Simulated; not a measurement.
Program: an electronic-structure code. Geometries: PBE0-D4/def2-TZVP. ΔE: electronic, gas phase. CBS: MP2 limit from def2 TZ/QZ plus the TZ coupled-cluster correction, frozen cores. This one scheme is used for every species. DFT in def2-TZVPP. For Br outer-core shells are correlated without core-valence functions, which leaves a few kJ/mol of doubt a bond. Scalar relativity is left out up to krypton. Each species was taken in one conformer, which may not be the lowest.

Consider the ligand exchange at a B–O bond: `COBBr` + HCl → `ClBBr` + CH₃OH.

CCSD(T)/CBS gives +0.61 eV.

(1) Another level gave +0.66 eV. Which?
A. PBE-D4/def2-TZVPP
B. r2SCAN-D4/def2-TZVPP
C. BHLYP/def2-TZVPP
D. revPBE/def2-TZVPP

Largest T1 diagnostic among the species: 0.011.

Results:

(1) C. BHLYP 0.66, r2SCAN-D4 0.60, PBE-D4 0.55, revPBE 0.51 eV.

At CCSD(T), def2-SVP lies +0.08 eV from the extrapolated value and def2-TZVPP +0.03 eV. From BLYP to BHLYP (50 % exact exchange), in def2-TZVPP and without D4, ΔE moves by +0.04 eV. Leaving LDA and LC-ωPBE aside and taking each functional with its dispersion term where it has one, the values, not all of them listed here, spread over 0.16 eV, from revPBE-D4 to CAM-B3LYP-D4. LDA lies +0.11 eV from PBE without D4.

CCSD(T)/CBS has its own doubt, a few kJ/mol and more with outer-core shells, so smaller differences from it don't rank the levels.

Wall times of runs on species here (2 to 8 atoms): CCSD(T)/def2-SVP single point (4 runs), 0.1 to 2.5 s each; PBE0-D4/def2-TZVPP single point (4 runs), 0.2 to 1.5 s each; r2SCAN-D4/def2-TZVPP single point (4 runs), 0.6 to 2.6 s each; PBE0-D4/def2-TZVP vibrational analysis (4 runs), 1.5 to 51 s each. They ran on 2 threads (processor not recorded). The program was a development build.
